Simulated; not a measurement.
Neutral gadolinium, 64 electrons, occupied as [Xe] 4f7 5d1 6s2.

All-electron calculation, Dirac Kohn-Sham, PBE, spin-unpolarised, spherical densities, finite nucleus; open shells are shared between the two j in proportion to 2j + 1; Fermi nuclear charge, rms radius 5.1569 fm. Program: a radial shooting solver on a logarithmic mesh with Libxc functionals.

Energy parts (eV):
part                      energy
total                 -306923.43
kinetic                334640.80
electron-nucleus      -753926.35
Hartree                119158.96
exchange-correlation    -6796.83

Orbitals (lengths in bohr, moments of r in powers of bohr):
orbital  occ.  eigenvalue (eV)   <1/r>
1s1/2       2        -50042.35   71.65
2s1/2       2        -8258.737   17.09
2p1/2       2        -7842.570   17.07
2p3/2       4        -7146.734   15.09
3s1/2       2        -1830.885   6.231
3p1/2       2        -1650.417   6.146
3p3/2       4        -1507.676   5.643
3d3/2       4        -1195.883   5.521
3d5/2       6        -1164.785   5.396
4s1/2       2        -368.7902   2.604
4p1/2       2        -298.5027   2.498
4p3/2       4        -266.7339   2.328
4d3/2       4        -150.9011   2.110
4d5/2       6        -145.1565   2.068
4f5/2       3          -9.1061   1.532
4f7/2       4          -8.3506   1.513
5s1/2       2         -49.6471   1.001
5p1/2       2         -30.3227  0.8827
5p3/2       4         -25.9752  0.8214
5d3/2     0.4          -2.6958  0.4818
5d5/2     0.6          -2.4285  0.4645
6s1/2       2          -4.1257  0.3151
6p1/2       0          -1.5048  0.2324
6p3/2       0          -1.2661  0.2170

The highest occupied level is 5d5/2 at -2.428 eV. The density falls to 0.001 e/bohr^3 at r = 5.24 bohr. The electron density at the nucleus is 6.285e+05 e/bohr^3.

Run on one thread of a shared host, so times are rough (Intel(R) Xeon(R) Platinum 8375C CPU @ 2.90GHz): 0.19 s of CPU time, 0.19 s wall, 14 iterations on 2440 mesh points.
